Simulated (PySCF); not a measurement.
C₂H₄F, SMILES C[CH]F (connectivity only; charge and spin as stated), charge +1, multiplicity 1. Atoms are numbered in the order given.

```xyz
7

C      0.1799     1.1598     0.0000
C     -0.4308    -0.1212     0.0000
F      0.2488    -1.1693     0.0000
H     -0.2442     1.7184    -0.8570
H     -0.2442     1.7184     0.8570
H      1.2675     1.1464     0.0000
H     -1.5130    -0.2911     0.0000
```
Charge +1, spin multiplicity 1.

Geometry optimised at PBE0-D3(BJ)/def2-TZVP. The multiplicity is an assumed one; other spin states were not compared. The isomer is the one that the SMILES or the coordinates give; other isomers of the formula were not compared.

Calculation: M06-2X/def2-TZVPD (PySCF).

Atomic charges (e):

```json
[
 {"atom": "C1", "IAO": "-0.47", "meta-Löwdin": "-0.37"},
 {"atom": "C2", "IAO": "0.55", "meta-Löwdin": "0.57"},
 {"atom": "F3", "IAO": "-0.08", "meta-Löwdin": "-0.06"},
 {"atom": "H4", "IAO": "0.26", "meta-Löwdin": "0.23"},
 {"atom": "H5", "IAO": "0.26", "meta-Löwdin": "0.23"},
 {"atom": "H6", "IAO": "0.23", "meta-Löwdin": "0.20"},
 {"atom": "H7", "IAO": "0.24", "meta-Löwdin": "0.20"}
]
```
